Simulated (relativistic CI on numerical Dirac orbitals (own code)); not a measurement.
One change at a time: Fm73+

Base calculation: Dirac-Coulomb-Breit CI, KLI orbitals optimised for each configuration, a model potential for QED, unscaled Slater integrals.

Configurations in the expansion (outside the closed core [Ne]): 3s²3p⁶3d⁹, 3s²3p⁵3d¹⁰, 3s3p⁶3d¹⁰, 3s²3p⁶3d⁸4s, 3s²3p⁶3d⁸4p, 3s²3p⁴3d¹⁰4s, 3s²3p⁶3d⁸4d, 3s²3p⁵3d⁹4s, 3s²3p⁶3d⁸4f, 3s²3p⁴3d¹⁰4p, 3s²3p⁶3d⁷4s², 3s²3p⁴3d¹⁰4d, 3s²3p⁵3d⁹4p, 3s3p⁵3d¹⁰4s, 3s²3p⁶3d⁷4s4p, 3s²3p⁵3d⁹4d, 3s3p⁵3d¹⁰4p, 3s²3p⁶3d⁸5s, 3s²3p⁶3d⁷4s4d, 3s²3p⁶3d⁷4p², 3s²3p⁵3d⁹4f, 3s3p⁶3d⁹4s, 3s²3p⁵3d⁸4s², 3s²3p⁶3d⁸5p, 3s3p⁵3d¹⁰4d, 3s²3p⁶3d⁷4p4d, 3s²3p⁶3d⁸5d, 3p⁶3d¹⁰4s, 3s²3p⁵3d⁸4s4p, 3s²3p⁶3d⁸5f, 3s3p⁶3d⁹4p, 3s²3p⁶3d⁸5g, 3s²3p⁶3d⁷4d², 3s²3p⁵3d⁸4s4d, 3p⁶3d¹⁰4p, 3s²3p⁵3d⁸4p². Levels of other configurations are missing.

The lowest level and the first level of each name with at least 55 % of one term (blank where a level has no safe partner in the second run):

```csv
Level,Base (eV),Shift (eV)
3s²3p⁶3d⁹ ²D5/2,0.00,0.00
3s²3p⁶3d⁹ ²D3/2,280.93,+4.49
3s²3p⁵3d¹⁰ ²P°3/2,861.14,+6.98
3s²3p⁵3d¹⁰ ²P°1/2,2311.15,+21.27
3s3p⁶3d¹⁰ ²S1/2,2709.02,+9.10
3s²3p⁶3d⁸4s ⁴F9/2,3278.67,+3.39
3s²3p⁶3d⁸4s ²F7/2,3283.52,+3.04
3s²3p⁶3d⁸4s ²S1/2,3326.36,-1.24
3s²3p⁶3d⁸4p ²P°1/2,3491.51,-5.40
3s²3p⁶3d⁸4s ⁴F7/2,3559.32,+7.28
3s²3p⁶3d⁸4s ⁴F5/2,3560.81,+6.90
3s²3p⁶3d⁸4s ²G9/2,3579.77,+9.36
3s²3p⁶3d⁸4s ²G7/2,3581.21,+8.89
3s²3p⁶3d⁸4s ²P1/2,3585.88,+4.51
```

At this charge energies of transitions that change n are usually good to better than 1 %, and those within a shell (Δn = 0) to a few per cent.

Task: One thing was changed in a second run, which moved the levels as shown. Which?
A. QED terms removed
B. configuration mixing switched off
C. Breit term removed
D. one mean potential for all configurations

Result: C. Breit term removed. The Breit term mainly narrows fine-structure intervals, so removing it widens them.

LS names give the leading component of a level, which can be under half, so a name can repeat, a term be missing and a line seem to break the LS rules.

Timing: of two timed runs behind this, the shorter needed 4.6 s of wall time and the longer 6.6 s, on one thread (processor not recorded).
